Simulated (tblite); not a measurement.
Compound: C₇H₁₄O₂P (charge -1).
Numbering: `[CH3:1]/[CH:2]=[CH:3]\[P@@:4](=[O:5])([O-:6])[CH2:7][CH:8]([CH3:9])[CH3:10]` (hydrogens: H11, H12, H13 on C1; H14 on C2; H15 on C3; H16, H17 on C7; H18 on C8; H19, H20, H21 on C9; H22, H23, H24 on C10)

Computed geometry: GFN2-xTB, gas phase.

(1) What internal coordinates does the optimisation give?

## Answers

(1) 
| bond | length (pm) | order |
| --- | --- | --- |
| C1–C2 | 149.2 | single |
| C2=C3 | 132.2 | double |
| C3–P4 | 185.3 | single |
| P4=O5 | 149.0 | double |
| P4–O6 | 149.6 | single |
| P4–C7 | 188.3 | single |
| C7–C8 | 151.9 | single |
| C8–C9 | 153.0 | single |
| C8–C10 | 152.3 | single |
| C1–H11, C1–H12, C1–H13 | 109.0 | single |
| C2–H14 | 109.2 | single |
| C3–H15 | 108.5 | single |
| C7–H16 | 109.1 | single |
| C7–H17 | 109.4 | single |
| C8–H18 | 109.6 | single |
| C9–H19, C9–H20, C9–H21 | 109.0 | single |
| C10–H22, C10–H23, C10–H24 | 108.9 | single |

Bonds in one row agree within 1 pm and their mean is given. Orders are formal, as drawn. A selection of angles:
| angle | degrees |
| --- | --- |
| C1–C2–C3 | 123.8 |
| C2–C3–P4 | 126.6 |
| C3–P4–O5 | 108.0 |
| C3–P4–O6 | 110.6 |
| C3–P4–C7 | 98.2 |
| O5–P4–O6 | 118.3 |
| O5–P4–C7 | 108.6 |
| O6–P4–C7 | 111.2 |
| P4–C7–C8 | 109.2 |
| C7–C8–C9 | 111.7 |
| C7–C8–C10 | 110.0 |
| C9–C8–C10 | 110.8 |

Torsions: C1–C2–C3–P4 -3° (synperiplanar); C2–C3–P4–O5 -171° (antiperiplanar); C3–P4–C7–C8 160° (antiperiplanar); P4–C7–C8–C9 -168° (antiperiplanar).

The 2 C–P bonds span 1.853 Å (C3–P4, drawn single) to 1.883 Å (P4–C7, drawn single), a spread of 0.030 Å. P4 (phosphoryl phosphorus) is distorted tetrahedral (angles from 98.2° to 118.3°). C3 (alkene CH carbon) is planar (angles 126.6°, 120.0° and 113.4°, sum 359.9°, 0.02 Å off the plane of its three neighbours). C2 (alkene CH carbon) is planar (angles 123.8°, 120.6° and 115.6°, sum 360.0°, 0.00 Å off the plane of its three neighbours). Of the pairs four or more bonds apart, O6···H11 is among the closest relative to their van der Waals radii: 2.25 Å, 83 % of the sum of Bondi's values. The 5 C–C bonds span 1.322 Å (C2=C3, drawn double) to 1.530 Å (C8–C9, drawn single), a spread of 0.208 Å.

Point group: C1 (no symmetry element, even within 0.4 Å). Its GFN2-xTB frequencies are all real (lowest 21 cm⁻¹). 3 starts were optimised and ended at 0.00, 0.10 and 0.20 kcal/mol (GFN2-xTB); the lowest of these is shown.

The run took 0.82 s on an Arm Neoverse V1 with one thread, no GPU, on a shared host. These figures are those of the optimisation.

One conformer stands for the species.
